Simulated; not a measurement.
Isolated molecules relaxed with PBE0-D4/def2-TZVP; ΔE leaves out vibrations. CBS: MP2 limit from def2 TZ/QZ plus the TZ coupled-cluster correction, frozen cores. This one scheme is used for every species. DFT in def2-TZVPP. Elements past krypton have def2 core potentials. For I outer-core shells are correlated without core-valence functions, which leaves a few kJ/mol of doubt a bond. Each species was taken in one conformer, which may not be the lowest.

Reaction (formal exchange of groups at the Si–S bond): `O[SiH](S)I` + ethylene → `C=C[SiH](O)I` + H₂S

| level | ΔE (kJ/mol) | difference from CCSD(T)/CBS |
| --- | --- | --- |
| BLYP-D4 | 52.7 | -1.0 |
| PBE0-D4 | 55.4 | 1.7 |
| BHLYP-D4 | 52.9 | -0.8 |
| PBE-QIDH | 54.8 | 1.1 |
| BLYP | 54.3 | 0.6 |
| RPA@PBE/def2-TZVPP | 45.9 | -7.8 |
| MP2/def2-SVP | 44.6 | -9.1 |
| CCSD(T)/def2-SVP | 43.2 | -10.5 |
| MP2/def2-QZVPP | 54.7 | 1.0 |
| HF/CBS(def2) | 51.1 | -2.6 |
| CCSD(T)/CBS | 53.7 | 0 |

Largest T1 diagnostic among the species: 0.011.

At CCSD(T), def2-SVP lies −10.5 kJ/mol from the extrapolated value and def2-TZVPP −4.2 kJ/mol. Leaving LDA and LC-ωPBE aside and taking each functional with its dispersion term where it has one, the values, not all of them listed here, spread over 5.7 kJ/mol, from CAM-B3LYP-D4 to PBE-D4. LDA lies −4.0 kJ/mol from PBE without D4.

CCSD(T)/CBS has its own doubt, a few kJ/mol and more with outer-core shells, so smaller differences from it don't rank the levels.

Wall times of runs on species here (3 to 10 atoms): BLYP-D4/def2-TZVPP single point (4 runs), 0.2 to 1.9 s each; PBE0-D4/def2-TZVP vibrational analysis (4 runs), 2.9 s to 2.5 min each. They ran on 2 to 4 threads of various AMD EPYC, Arm Neoverse and Intel Xeon processors (where recorded). Some hosts were shared, and the program was a development build.
